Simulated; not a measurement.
```yaml
crystal:
  periodic: [false, false, false]
  atoms:
    - {symbol: Na, position_ang: [-0.002020, -3.698623, -3.696288]}
    - {symbol: Cl, position_ang: [-0.392500, -3.961235, -1.220082]}
    - {symbol: Na, position_ang: [0.170679, -3.807976, 1.328195]}
    - {symbol: Cl, position_ang: [-0.267712, -3.813530, 3.812512]}
    - {symbol: Cl, position_ang: [0.379427, -1.220972, -3.958185]}
    - {symbol: Na, position_ang: [-0.012726, -1.279223, -1.277140]}
    - {symbol: Cl, position_ang: [0.966292, -1.204288, 1.196340]}
    - {symbol: Na, position_ang: [0.167147, -1.328592, 3.796668]}
    - {symbol: Na, position_ang: [-0.167054, 1.328871, -3.796773]}
    - {symbol: Cl, position_ang: [-0.967051, 1.204390, -1.196502]}
    - {symbol: Na, position_ang: [0.011632, 1.279281, 1.277017]}
    - {symbol: Cl, position_ang: [-0.379565, 1.220989, 3.958498]}
    - {symbol: Cl, position_ang: [0.268251, 3.813689, -3.812450]}
    - {symbol: Na, position_ang: [-0.170860, 3.807977, -1.328308]}
    - {symbol: Cl, position_ang: [0.392552, 3.960867, 1.220045]}
    - {symbol: Na, position_ang: [0.003527, 3.698354, 3.696465]}
basis:
  gaussian: {orbitals: def2-TZVP, initial_orbitals: start.molden}
hamiltonian: {xc: pbe0, dispersion: d4}
scf: {omitted_lower_state_checks: [starts]}
output: {forces: true, orbitals: {seedname: orbitals}}
```

The file start.molden holds the orbitals of an earlier run on this structure, at another level or in another basis.

```sh
$ dft run in.yaml --threads 4 --pin off --events-out ev --progress --plain --max-ram 6963MiB
```

Question: Does this run fit into the memory that it is given?

Answer: No. It has 552 basis functions, and the program plans for 9 GiB where 7 GiB are given.

The PBE0-D4/def2-TZVP single point behind this (16 atoms in its input) lasted 15 s of wall time on 4 threads of Arm Neoverse V2. The host was shared, and the program was a development build.
